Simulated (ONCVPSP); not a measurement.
# Building the ONCV potential for dysprosium (Dy) (PBEsol, scalar-relativistic).

```
Element                 : Dy (Z = 66)
Generator               : ONCVPSP 4.0.1
Type                    : optimised norm-conserving Vanderbilt (ONCV)
Functional              : PBEsol
Relativity              : scalar-relativistic
Frozen core             : [Kr] 4d10
Valence charge          : 20
Reference configuration : 4f10 5s2 5p6 6s2
Partial waves           : 5s+6s: rc 2.00 bohr, ncon 4, nbas 8, qcut 7.4 1/bohr, 2 projectors; 5p: rc 2.30 bohr, ncon 4, nbas 8, qcut 4.8 1/bohr, 2 projectors, debl 1.4 Ha; d scattering state at 0.31 Ha: rc 2.45 bohr, ncon 4, nbas 9, qcut 3.4 1/bohr, 1 projector; 4f: rc 1.15 bohr, ncon 4, nbas 8, qcut 17.3 1/bohr, 3 projectors, debl 3.1 Ha
Local potential         : polynomial inside 1.15 bohr (lpopt 2, dvloc0 0 Ha)
Core correction         : none
```

Question: Is a potential produced?

Answer: No. ONCVPSP 4.0.1 stopped with "sratom123: lschfb convergence ERROR n,l,iter= 4 3 4": the all-electron bound-state solver failed for one shell.

Run time: the ONCVPSP run behind this lasted 0.04 s of wall time on one thread (processor not recorded). The command was `oncvpsp.x < Dy.dat > Dy.out`.
